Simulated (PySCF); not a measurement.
## Computed structure and properties of [Pb(CH3)3]+

System: [Pb(CH3)3]+ (singlet); start: template (Cs). Method: PySCF 2.14.0, RKS PBE, Pb def2-SVP with ECP60, C def2-SVP, H def2-SVP; non-relativistic Hamiltonian with scalar-relativistic core potentials where named; density fitting; no spin-orbit coupling.

Input of the relaxation:

```python
mol = gto.M(atom='''
Pb    -0.13406     0.00000     0.00000
C     -0.13406     0.00000     2.18500
H     -1.16176     0.00000     2.54830
H      0.37974    -0.89000     2.54830
H      0.37974     0.89000     2.54830
C     -0.13406     0.00000    -2.18500
H     -1.16176     0.00000    -2.54830
H      0.37974     0.89000    -2.54830
H      0.37974    -0.89000    -2.54830
C      2.05094     0.00000     0.00000
H      2.41424     0.00000    -1.02770
H      2.41424     0.89000     0.51380
H      2.41424    -0.89000     0.51380''',
    basis={'Pb': 'def2-SVP', 'C': 'def2-SVP', 'H': 'def2-SVP'},
    ecp={'Pb': 'def2-SVP'},
    charge=1, spin=0)
mf = dft.RKS(mol, xc='PBE')
mf.grids.atom_grid = (50, 194)
mf = mf.density_fit()  # fitting sets: Pb def2-universal-JKFIT, C def2-universal-JKFIT, H def2-universal-JKFIT
mf.conv_tol = 1e-08; mf.max_cycle = 55
mf.kernel(dm0)  # dm0: converged density of the start geometry
# quasi-Newton relaxation in Cartesian coordinates to a largest gradient under 0.00045 Eh/bohr, steps kept in the point group
```

Run from Python with OMP_NUM_THREADS=2; the lines above give its settings. Where DIIS fails, smearing, a level shift and second-order steps follow.
It took 100 s on 2 threads of AMD EPYC 7R43 64-Core Processor (Zen 3), on a shared host, from the converged density of the start.

Course of the relaxation:

```json
{"step": "0", "energy above end (eV)": "1.1107", "largest force component within the symmetry (eV/Å)": "1.512"}
{"step": "1", "energy above end (eV)": "0.7176", "largest force component within the symmetry (eV/Å)": "0.888"}
{"step": "2", "energy above end (eV)": "0.4846", "largest force component within the symmetry (eV/Å)": "0.464"}
{"step": "3", "energy above end (eV)": "0.3658", "largest force component within the symmetry (eV/Å)": "0.356"}
{"step": "4", "energy above end (eV)": "0.2786", "largest force component within the symmetry (eV/Å)": "0.425"}
{"step": "5", "energy above end (eV)": "0.1914", "largest force component within the symmetry (eV/Å)": "0.276"}
{"step": "6", "energy above end (eV)": "0.1174", "largest force component within the symmetry (eV/Å)": "0.319"}
{"step": "7", "energy above end (eV)": "0.0679", "largest force component within the symmetry (eV/Å)": "0.342"}
{"step": "10", "energy above end (eV)": "0.0036", "largest force component within the symmetry (eV/Å)": "0.137"}
{"step": "11", "energy above end (eV)": "0.0026", "largest force component within the symmetry (eV/Å)": "0.231"}
{"step": "12", "energy above end (eV)": "0.0004", "largest force component within the symmetry (eV/Å)": "0.044"}
{"step": "13", "energy above end (eV)": "0.0002", "largest force component within the symmetry (eV/Å)": "0.026"}
{"step": "14", "energy above end (eV)": "0.0000", "largest force component within the symmetry (eV/Å)": "0.013"}
{"step": "15", "energy above end (eV)": "0.0000", "largest force component within the symmetry (eV/Å)": "0.015"}
```
(The steps between are left out.)

Relaxed geometry (Cs):

```xyz
13

Pb    0.6071    0.0000   -0.0119
C    -0.4976    0.0000    1.9480
H    -1.5837    0.0000    1.7459
H    -0.1813   -0.9073    2.4990
H    -0.1813    0.9073    2.4990
C    -0.5136    0.0000   -1.9616
H    -1.5972    0.0000   -1.7511
H    -0.2010    0.9074   -2.5145
H    -0.2010   -0.9074   -2.5145
C     2.8576    0.0000    0.0015
H     3.2238    0.0000   -1.0404
H     3.1776    0.9073    0.5503
H     3.1776   -0.9073    0.5503
```

```tsv
contact	Å
Pb1–C2 (CH3)	2.250
Pb1–C6 (CH3)	2.249
Pb1–C10 (CH3)	2.251
```

On the finer grid (75, 302):

```yaml
HOMO: -11.82 eV
LUMO: -8.09 eV
Dipole_about_the_centre_of_mass: 0.08 D
Set_of_Mulliken_populations_of_Pb1_outside_the_core_potential: s 3.60, p 7.52, d 10.16
D3_BJ_dispersion_energy_not_in_the_energies: -0.241 eV
```

```tsv
atom	Mulliken (e)	Löwdin (e)	spin (e)
Pb1	0.73	0.92	0.00
C2	-0.30	-0.19	0.00
H3	0.13	0.07	0.00
H4	0.13	0.07	0.00
H5	0.13	0.07	0.00
C6	-0.30	-0.19	0.00
H7	0.13	0.07	0.00
H8	0.13	0.07	0.00
H9	0.13	0.07	0.00
C10	-0.30	-0.19	0.00
H11	0.13	0.07	0.00
H12	0.13	0.07	0.00
H13	0.13	0.07	0.00
```

On the grid (50, 194), as all that follows. Harmonic modes: 2 unstable but soft, so probably a saddle point, though modes this soft are near the noise (counted below −25 cm⁻¹); lowest -62 cm⁻¹ (negative: unstable), highest 3149 cm⁻¹, zero-point energy 2.810 eV.

Taking off one CH3 (charge -1, singlet; the rest: singlet) in vacuum, both parts rigid, costs 17.36 eV; the small basis without counterpoise inflates it. Most of it is the attraction of opposite charges; other ways to part are cheaper, and one spin state was tried for the rest.

Rigid scan of CH3 along the line from its metal:

```
distance to C2 (Å)  energy (eV)
              1.95        0.734
              2.05        0.279
              2.15        0.060
              2.25        0.000
              2.35        0.046
              2.45        0.160
              2.65        0.498
              2.95        1.084
              3.35        1.777
              3.85        2.394
```

One start shape was tried, so this needn't be the lowest isomer.
